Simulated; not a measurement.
Wavefunction ladder for C2H7FSSi, SMILES `C[SiH2]C(F)S`

```json
{"atom": "C1", "x (Å)": "1.4567", "y (Å)": "0.6824", "z (Å)": "0.0636"}
{"atom": "Si2", "x (Å)": "-0.0283", "y (Å)": "0.1623", "z (Å)": "-0.9392"}
{"atom": "C3", "x (Å)": "-1.4461", "y (Å)": "-0.4075", "z (Å)": "0.1967"}
{"atom": "F4", "x (Å)": "-1.9292", "y (Å)": "0.6855", "z (Å)": "0.9144"}
{"atom": "S5", "x (Å)": "-1.0073", "y (Å)": "-1.7675", "z (Å)": "1.2748"}
{"atom": "H6", "x (Å)": "1.1685", "y (Å)": "1.4102", "z (Å)": "0.8256"}
{"atom": "H7", "x (Å)": "1.9385", "y (Å)": "-0.1660", "z (Å)": "0.5538"}
{"atom": "H8", "x (Å)": "2.1982", "y (Å)": "1.1517", "z (Å)": "-0.5873"}
{"atom": "H9", "x (Å)": "-0.5385", "y (Å)": "1.3073", "z (Å)": "-1.7403"}
{"atom": "H10", "x (Å)": "0.2868", "y (Å)": "-0.9685", "z (Å)": "-1.8505"}
{"atom": "H11", "x (Å)": "-2.2789", "y (Å)": "-0.7981", "z (Å)": "-0.3984"}
{"atom": "H12", "x (Å)": "0.1796", "y (Å)": "-1.2918", "z (Å)": "1.6868"}
```

Total charge 0; spin multiplicity 1. All single points use the PBE0-D4/def2-TZVP geometry. It is one conformer, not always the lowest. Frozen core, restricted reference, the Gaussian-basis code of the program. CBS rows extrapolate triple and quadruple zeta; past MP2 they add the triple-zeta difference.

```
     basis     HF (Eh)  MP2 corr.  CCSD corr.       (T)  CCSD(T) total
  def2-SVP  -865.34753   -0.70186    -0.76405  -0.02012     -866.13170
def2-TZVPP  -865.80679   -0.90245    -0.95875  -0.03692     -866.80246
def2-QZVPP  -865.83525   -0.97442           –         –              –
 CBS(def2)  -865.83917   -1.02773    -1.08404     as TZ     -866.96013
```

Wall times of runs on this molecule (12 atoms): PBE0-D4/def2-SVP single point, 1.4 s; PBE0-D4/def2-TZVPP single point, 2.1 s; PBE0-D4/def2-QZVPP single point, 13 s; PBE0-D4/def2-TZVP relaxation, 15 s; CCSD(T)/def2-TZVPP single point, 90 s; PBE0-D4/def2-TZVP vibrational analysis, 3.7 min. They ran on 4 threads of Intel Xeon Platinum 8559C (where recorded). Some hosts were shared with other jobs. The program was a development build.
